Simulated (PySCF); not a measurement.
Cl2Pb, triplet, neutral, at the GFN2-xTB geometry of the anion (such geometries of metal compounds can be far from the true shape) (an excited state: the ground state of neutral PbCl2 is a closed-shell singlet) (core potentials on Pb).

The PySCF input:
```python
from pyscf import gto, scf

mol = gto.M(
    atom='''
Pb    0.00704312   -0.01025569    0.42593907
Cl    1.47900338    1.68337558   -1.01206530
Cl   -1.51297608   -1.63390696   -1.04246435
''',
    basis='def2-tzvp',
    ecp={'Pb': 'def2-tzvp'},
    spin=2,
    verbose=4,
)

mf = scf.UHF(mol)
mf = mf.density_fit(auxbasis='def2-universal-jkfit')
mf.kernel()
```

What does this run give for the <S^2>, dipole moment, HOMO energy, Mulliken (on the basis functions themselves) charges in atom order?


```yaml
"<S^2>": 2.090
dipole_moment: 3.12 D
HOMO energy: -7.66 eV
Mulliken (on the basis functions themselves) charges in atom order: Pb1 0.61, Cl2 -0.30, Cl3 -0.30
```

These values belong to the state on which the SCF converged, which isn't shown to be the lowest.
